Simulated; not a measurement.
`CC(C)(C)[NH][Hf]([F])([F])[F]` + `O=CO` → `CC(C)(C)OC=O` + `[NH2][Hf]([F])([F])[F]`  (substitution at a C–N bond)

Computed with an electronic-structure code on PBE0-D4/def2-TZVP structures; ΔE is electronic, products minus reactants. CCSD(T)/CBS adds triple-zeta CCSD(T) − MP2 to the extrapolated MP2 energy (def2 sets, frozen cores). This one scheme is used for every species. DFT in def2-TZVPP. HSE06 is defined as in plane-wave codes. Elements past krypton have def2 core potentials. For Hf outer-core shells are correlated without core-valence functions, which leaves a few kJ/mol of doubt a bond. One conformer a species, not always the lowest.

`CC(C)(C)[NH][Hf]([F])([F])[F]`:

Cartesian coordinates in Å:
```
C -0.839 -1.123 0.049
C -0.439 0.343 -0.091
C -1.119 1.168 0.998
C -0.846 0.858 -1.469
N 1.014 0.425 0.059
Hf 2.314 -1.079 0.389
F 4.036 -0.266 0.476
F 2.218 -2.354 -1.038
F 1.883 -1.971 2.030
H -1.918 -1.244 -0.055
H -0.371 -1.737 -0.729
H -0.566 -1.515 1.035
H -2.207 1.118 0.908
H -0.835 0.803 1.988
H -0.824 2.218 0.926
H -0.367 0.269 -2.254
H -0.544 1.901 -1.593
H -1.929 0.804 -1.605
H 1.337 1.383 -0.025
```

`O=CO`:

Z-matrix (Å, degrees):
```
C
O 1 1.194
O 1 1.335 2 125.1
H 1 1.099 2 125.1 3 -180.0
H 3 0.969 1 107.3 2 0.0
```

`CC(C)(C)OC=O`:

Cartesian coordinates in Å:
```
C 0.360 1.022 -1.371
C 0.059 0.089 -0.214
C -1.132 -0.798 -0.535
C 1.290 -0.716 0.161
O -0.284 1.011 0.870
C -0.616 0.567 2.073
O -0.685 -0.570 2.446
H 0.634 0.443 -2.254
H -0.514 1.631 -1.612
H 1.188 1.689 -1.122
H -1.353 -1.480 0.284
H -0.910 -1.385 -1.429
H -2.015 -0.189 -0.741
H 1.085 -1.397 0.986
H 1.614 -1.300 -0.703
H 2.108 -0.050 0.445
H -0.830 1.435 2.717
```

`[NH2][Hf]([F])([F])[F]`:

Z-matrix (Å, degrees):
```
Hf
F 1 1.908
F 1 1.905 2 113.2
N 1 2.017 2 108.8 3 119.1
F 1 1.910 2 107.1 3 -122.4
H 4 1.011 1 125.1 2 -133.4
H 4 1.011 1 126.2 2 47.3
```

**Question.** Is it downhill or uphill in electronic energy at CCSD(T)/CBS, and by how much? (Best estimate.)

**Answer.** The calculation gave: Uphill: ΔE = +11.1 kJ/mol.

**Question.** What do these levels give: revPBE-D4, revPBE, BLYP, HSE06, CAM-B3LYP, RPA@PBE/def2-TZVPP? (An estimate is asked.)

**Answer.** Computed: revPBE-D4 9.9, revPBE 4.8, BLYP -2.1, HSE06 7.8, CAM-B3LYP -0.6, RPA@PBE/def2-TZVPP 16.2 kJ/mol.

Largest T1 diagnostic among the species: 0.016.

At CCSD(T), def2-SVP lies +11.2 kJ/mol from the extrapolated value and def2-TZVPP +4.6 kJ/mol. In def2-TZVPP, CCSD(T) changes the Hartree–Fock value by +19.5 kJ/mol (the triples alone add +1.8 kJ/mol) and MP2 changes it by +24.3 kJ/mol.

Wall-clock times of runs on species here (5 to 19 atoms): revPBE-D4/def2-TZVPP single point (4 runs), 1.1 to 4.5 s each on 2 to 4 threads, plus one NVIDIA H100 GPU for 2 of the runs; PBE-D4/def2-TZVPP single point (4 runs), 1.4 to 5.5 s each on 2 to 4 threads, plus one NVIDIA H100 GPU for 2 of the runs; PBE0-D4/def2-TZVP relaxation (4 runs), 11 to 27 s each on 2 to 4 threads, plus one NVIDIA H100 GPU for 2 of the runs; PBE0-D4/def2-TZVP vibrational analysis (2 runs), 51 to 70 s each on 2 to 4 threads. They ran on various AMD EPYC and Arm Neoverse processors. The hosts and some GPUs were shared, so the times are rough. The program was a development build.
